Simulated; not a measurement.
CH₃₀Ge₁₉, a nanocrystal cut from the lattice of germanium (1 of the caps CH3). The state is a triplet with charge 0. Geometry r2SCAN-D4/def2-SVP, that of the neutral singlet.

Cartesian coordinates in Å:
```
Ge 3.9769 0.2828 1.0596
Ge 2.6456 -3.1594 -0.2080
Ge 1.3892 3.0856 2.3604
Ge 0.0673 -0.3902 0.9821
Ge -2.4463 2.3693 2.3280
Ge -0.5313 2.8998 -1.1744
Ge -3.8179 -1.1870 1.0188
Ge 2.0115 0.1241 -2.4513
Ge -1.8969 -0.6007 -2.4718
Ge -1.3155 -3.9025 -0.2411
Ge 3.6297 2.6390 1.5364
Ge 2.1704 -0.7691 -0.1936
Ge 0.8597 -4.5284 -1.1221
Ge 1.5250 2.5079 -2.4151
Ge -0.3828 2.0049 1.0832
Ge -1.7415 -1.5029 -0.2175
Ge -4.3604 1.1339 1.4854
Ge -2.2980 1.7991 -2.4347
Ge 0.1893 -0.9156 -3.6841
C 0.1927 -1.1175 2.8135
H 5.3143 0.0898 0.3146
H 4.0937 -0.4656 2.4057
H 2.8763 -3.5885 1.2576
H 3.9578 -3.4299 -0.9731
H 1.2967 2.5567 3.8086
H 1.1442 4.6080 2.4157
H 0.3968 -2.1990 2.7792
H 1.0065 -0.6205 3.3641
H -0.7529 -0.9521 3.3530
H -2.1873 1.9167 3.7819
H -2.7729 3.8767 2.3726
H -0.8132 4.4186 -1.1019
H -3.6632 -1.9236 2.3675
H -4.9856 -1.8576 0.2656
H 3.3470 -0.1226 -3.1909
H -3.0474 -1.3085 -3.2246
H -1.3993 -4.3945 1.2207
H -2.4280 -4.6257 -1.0286
H 4.6529 3.0872 2.6036
H 3.8911 3.4709 0.2676
H 1.1336 -6.0072 -0.7689
H 0.8523 -4.4136 -2.6572
H 2.6998 3.3112 -1.8237
H 1.3145 2.9855 -3.8692
H -4.8943 1.8089 0.2090
H -5.4874 1.1807 2.5410
H -3.6880 2.1273 -1.8558
H -2.2594 2.3216 -3.8881
H 0.4669 -2.4091 -3.9443
H 0.0678 -0.2148 -5.0556
```

Single mean-field runs in def2-TZVP are fitted with def2-universal-jkfit. At PBE-D4/def2-TZVP the gap within one spin of the charge 0 triplet nearly closes, so an electron or hole may be smeared out by delocalisation error. At PBE0-D4/def2-TZVP a singlet of charge 0 lies 4.54 eV below the triplet at the same geometry.

(1) Estimate the α-spin orbital energies around the gap (eV) with PBE-D4/def2-TZVP, PBE0-D4/def2-TZVP.

Answers

(1) 
| orbital | PBE-D4/def2-TZVP | PBE0-D4/def2-TZVP |
| --- | --- | --- |
| HOMO−5 | -6.65 | -7.61 |
| HOMO−4 | -6.47 | -7.45 |
| HOMO−3 | -6.28 | -7.19 |
| HOMO−2 | -6.15 | -7.08 |
| HOMO−1 | -6.02 | -6.93 |
| HOMO | -2.01 | -2.36 |
| LUMO | -1.95 | -1.24 |
| LUMO+1 | -1.92 | -1.23 |
| LUMO+2 | -1.87 | -1.19 |
| LUMO+3 | -1.55 | -0.83 |
| LUMO+4 | -1.54 | -0.81 |
| LUMO+5 | -1.54 | -0.80 |
| β HOMO | -5.94 | -6.80 |
| β LUMO | -5.90 | -5.63 |

Wall time of the runs with 50 atoms in the input: PBE-D4/def2-TZVP single point, 28 s; PBE0-D4/def2-TZVP single point, 59 s. They ran on one NVIDIA H100 GPU, with 11 threads of AMD EPYC 7R13. Launch command: `dft run in.yaml --threads 11 --pin off --events-out ev --progress --plain --max-ram 174080MiB --backend cuda --devices 0, --max-vram 75GiB`. This isn't a like-for-like benchmark. The hosts were shared, and the program was a development build.
